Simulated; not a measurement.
The gradient vanishes at this geometry of SnCl2 (point group C2v).

```xyz
3

Sn    -0.0055    -0.0030     0.7945
Cl     1.3232     1.5268    -0.3823
Cl    -1.3177    -1.5238    -0.4122
```
Charge 0, spin multiplicity 3.

### Question
A frequency calculation with PBE0/def2-TZVP with def2 ECPs, unrestricted follows. What does it show?

### Answer
Minimum. Vibrational wavenumbers (cm⁻¹): 82, 328, 359. At this level the state lies 62.5 kcal/mol above the end found at multiplicity 1. At this point <S²> = 2.01. Spin–orbit coupling is left out, which matters for heavy atoms.
